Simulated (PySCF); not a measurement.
C4H8FNSi2.
Cartesian coordinates in Å at the PBE0-D3(BJ)/def2-SVP level; atoms count from 1:
```xyz
16
C4H8FNSi2 angstrom
N     -0.0284    2.5281    1.5831
C     -0.4163    1.7674    0.8016
C     -0.8797    0.7819   -0.1732
C     -1.3624   -0.5107    0.5181
Si     0.1349   -1.4479    1.2570
Si     1.6476   -0.5253   -0.2779
C      0.2533    0.4839   -1.1741
F     -0.2898   -0.3172   -2.1654
H     -1.7118    1.2425   -0.7354
H     -1.8170   -1.1501   -0.2541
H     -2.1392   -0.2901    1.2650
H     -0.0578   -2.9257    1.1798
H      0.4004   -1.0505    2.6708
H      2.6623    0.3936    0.3163
H      2.2920   -1.4475   -1.2554
H      0.6036    1.4207   -1.6390
```

Computed with PySCF at wB97X-D/def2-SVPD, non-relativistic, on one gas-phase PBE0-D3(BJ)/def2-SVP geometry that isn't relaxed in the solvent. The solvent is an IEF-PCM continuum (van der Waals radii × 1.2). Only the electrostatic response of the medium enters.

Gas phase at wB97X-D/def2-SVPD: HOMO -9.88 eV, LUMO 1.20 eV, dipole 2.34 D.

Problem. What does the continuum do to the energy, the frontier levels and the dipole at wB97X-D/def2-SVPD in chloroform and dimethylsulfoxide?

Solution. 
```json
{"solvent": "chloroform", "ε": "4.711", "E(solvent) − E(gas) (kJ/mol)": "-19.21", "polarisation term (kJ/mol)": "-21.99", "distortion of the solute (kJ/mol)": "2.78", "HOMO (eV)": "-9.65", "LUMO (eV)": "1.33", "dipole (D)": "2.92"}
{"solvent": "dimethylsulfoxide", "ε": "46.83", "E(solvent) − E(gas) (kJ/mol)": "-26.80", "polarisation term (kJ/mol)": "-32.41", "distortion of the solute (kJ/mol)": "5.61", "HOMO (eV)": "-9.58", "LUMO (eV)": "1.35", "dipole (D)": "3.18"}
```

Polarisation term: ½ Σ q·V over the induced surface charges. Distortion: the rise of the solute's own energy as its density leaves the gas-phase optimum. From chloroform to dimethylsulfoxide the lowering changes by a factor 1.39, Onsager's factor (ε − 1)/(2ε + 1) by 1.36 and ε itself by 9.9.

Problem. Which radius a makes the point-dipole formula ΔE = −[(ε − 1)/(2ε + 1)]·μ²/a³ give the value in dimethylsulfoxide, with the gas-phase dipole?

Solution. μ = 0.921 au and |ΔE| = 0.01021 Eh give a = 1.81 Å; the farthest nucleus lies 3.05 Å from the centroid of the nuclei, so such a sphere wouldn't even hold the nuclei. The formula assumes a rigid point dipole at the centre of a sphere.

Problem. Give the dipole vector in the frame of the coordinates (D, pointing from negative to positive charge), gas and dimethylsulfoxide.

Solution. Gas (-0.82, -1.84, -1.19), solvent (-1.34, -2.26, -1.79). Its length changes by +36 % and its direction by 7°.

Problem. How does the static polarisability (wB97X-D/def2-SVPD, frozen core, with the continuum's full static response) change?

Solution. 
```
           medium  isotropic (au)  principal values (au)  ⟨r²⟩ of the electrons (bohr²)
              gas           102.3     97.7, 103.7, 105.5                         1260.9
       chloroform           129.1    124.2, 130.8, 132.4                         1261.9
dimethylsulfoxide           142.8    137.5, 144.2, 146.9                         1262.3
```

The isotropic value in dimethylsulfoxide is 1.40 times the gas-phase one; no cavity-field correction is applied. ⟨r²⟩ is taken about the centre of nuclear charge.

Note: wB97X-D ran without an empirical dispersion term, which enters the total energy and its gradient alone.

Time and hardware: 3 timed runs behind this (TDDFT wB97X-D/def2-SVPD; inputs of 16 atoms) took 57 to 73 s of wall time each, on one thread (processor not recorded).
